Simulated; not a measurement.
Consider the formal exchange of groups at the Si–Si bond: `[SiH3][SiH2][GaH2]` + `C=C(C)F` → `C=C(C)[SiH3]` + `F[SiH2][GaH2]`.

Computed with an electronic-structure code on PBE0-D4/def2-TZVP structures; ΔE is electronic, products minus reactants. CCSD(T)/CBS is the MP2 limit (def2-TZVPP, def2-QZVPP) plus CCSD(T) − MP2 in def2-TZVPP, frozen cores. DFT in def2-TZVPP. For Ga outer-core shells are correlated without core-valence functions, which leaves a few kJ/mol of doubt a bond. Scalar relativity is left out up to krypton.

| level | ΔE (kJ/mol) |
| --- | --- |
| PBE0-D4 | -134.3 |
| BHLYP-D4 | -159.8 |
| ωB97M-V | -155.9 |
| B2PLYP | -159.1 |
| PBE | -126.0 |
| HF/def2-SVP | -144.6 |
| HF/def2-QZVPP | -173.1 |
| SCS-MP2/def2-QZVPP | -176.1 |

Problem. What does CCSD(T)/CBS give? (An estimate is asked.)

Solution. Computed: -162.2 kJ/mol. The listed levels differ from it by 27.9, 2.4, 6.3, 3.1, 36.2, 17.6, -10.9, -13.9 kJ/mol.

Largest T1 diagnostic among the species: 0.014.

From r2SCAN to r2SCAN0 (25 % exact exchange), in def2-TZVPP and without D4, ΔE moves by −4.5 kJ/mol. At CCSD(T), def2-SVP lies +30.4 kJ/mol from the extrapolated value and def2-TZVPP +5.7 kJ/mol. Leaving LDA and LC-ωPBE aside and taking each functional with its dispersion term where it has one, the values, not all of them listed here, spread over 33.1 kJ/mol, from BHLYP-D4 to PBE-D4. LDA lies +5.1 kJ/mol from PBE without D4.

CCSD(T)/CBS has its own doubt, a few kJ/mol and more with outer-core shells, so smaller differences from it don't rank the levels.

Wall times of runs on species here (7 to 12 atoms): PBE-D4/def2-TZVPP single point (4 runs), 1.2 to 3.7 s each; PBE0-D4/def2-TZVPP single point (4 runs), 1.4 to 4.9 s each; MP2/def2-QZVPP single point (4 runs), 9 to 34 s each; PBE0-D4/def2-TZVP vibrational analysis (4 runs), 40 s to 3.1 min each. They ran on 2 to 4 threads of various Arm Neoverse and Intel Xeon processors. The hosts were shared, and the program was a development build.
